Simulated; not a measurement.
Input file for In(F)2(Cl)(SH2) (ClF2H2InS), SMILES S.[F][In]([F])[Cl] (of its parts, which are bonded in the computed structure), neutral, multiplicity 1, CAM-B3LYP/def2-SVPD. Geometry: PBE-D3(BJ)/def2-SVP. The def2 effective core potentials stand for the cores of In; spin–orbit coupling is left out.

Input:
```yaml
crystal:
  periodic: [false, false, false]
  atoms:
    - {symbol: In, position_ang: [0.27563983, -0.20852116, 0.00000000]}
    - {symbol: F, position_ang: [1.11416517, 0.56386720, 1.63289906]}
    - {symbol: F, position_ang: [1.11416515, 0.56386718, -1.63289908]}
    - {symbol: Cl, position_ang: [-0.84218801, -2.26289981, 0.00000000]}
    - {symbol: S, position_ang: [-1.17288453, 2.12017790, 0.00000000]}
    - {symbol: H, position_ang: [-0.23898783, 2.30718879, -0.98898075]}
    - {symbol: H, position_ang: [-0.23898783, 2.30718880, 0.98898073]}
basis:
  gaussian:
    orbitals: def2-SVPD
hamiltonian:
  xc: {name: CAM-B3LYP}
```

Log of the run:

```
WARN dft: RAYON_NUM_THREADS=1 ignored (pool sized by the plan → 1); use --threads N
Functional definition: CAM-B3LYP
integrals: 0.13 GiB planned
1433 factors; their error is unknown
integrals: 0.15 GiB planned
523 factors; integrals over basis functions are off by at most 3.3e-5 eV
mean field: 1.10 GiB planned
mean field evaluation 1: about -33983.4547 eV, gradient 5.7e1 eV
mean field evaluation 2: about -33973.5071 eV, gradient 1.0e2 eV
mean field evaluation 4: about -33989.2549 eV, gradient 2.6e0 eV
mean field evaluation 8: about -33989.2726 eV, gradient 1.0e-1 eV
mean field evaluation 16: about -33989.4667 eV, gradient 1.1e-4 eV
mean field -33989.46668699 eV, -1249.0898618588 hartree, gradient 1.7e-5 eV, S^2 0.000000; 0 other end points of the search recorded, 0 dependent functions left out
reference -33989.46683063 eV, -1249.0898671375 hartree; 37, 37 occupied and 111, 111 virtual orbitals, 1433 factors
Total energy: -33989.46683063 eV, -1249.0898671375 hartree
```

The run converged.
